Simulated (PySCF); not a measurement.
Al(Cl)(Br)(OMe) (CH3AlBrClO), SMILES C[O][Al]([Cl])[Br]. Atoms are numbered in the order given.

```xyz
8

Al    -0.2203    -0.5369     0.1036
Cl    -0.5293    -1.5115     1.9238
Br     0.6506     1.5324     0.0545
O     -0.6421    -1.3426    -1.3101
C     -0.6398    -1.1493    -2.7024
H     -0.0199    -1.9237    -3.1844
H     -1.6676    -1.2410    -3.0918
H     -0.2451    -0.1581    -2.9879
```
Charge 0, spin multiplicity 1.

Coordinates come from a TPSSh-D3(BJ)/def2-SVP optimisation. The structure was generated by enumeration; whether it is a known compound was not checked. The values are those of a single conformer.

The numbers are results of PBE/def2-TZVP (PySCF), not measurements.

ESP charges are fitted to the potential on shells at 1.4 to 2.0 van der Waals radii. Atomic charges (e):

```csv
atom,meta-Löwdin,ESP fit,Löwdin,Mulliken,IAO
Al1,0.93,0.64,-0.70,0.50,1.00
Cl2,-0.29,-0.23,0.33,-0.20,-0.32
Br3,-0.27,-0.19,___,-0.21,-0.27
O4,-0.59,-0.37,___,-0.25,-0.63
C5,-0.12,-0.06,___,-0.21,-0.20
H6,0.12,0.08,0.11,0.12,0.15
H7,0.12,0.08,0.11,0.12,0.15
H8,0.11,0.05,0.11,0.12,0.13
```

Task: Complete the blanks. (Estimate from the structure and the level; the computed values follow.)

Result: 
- Br3, Löwdin: 0.30
- O4, Löwdin: 0.10
- C5, Löwdin: -0.36
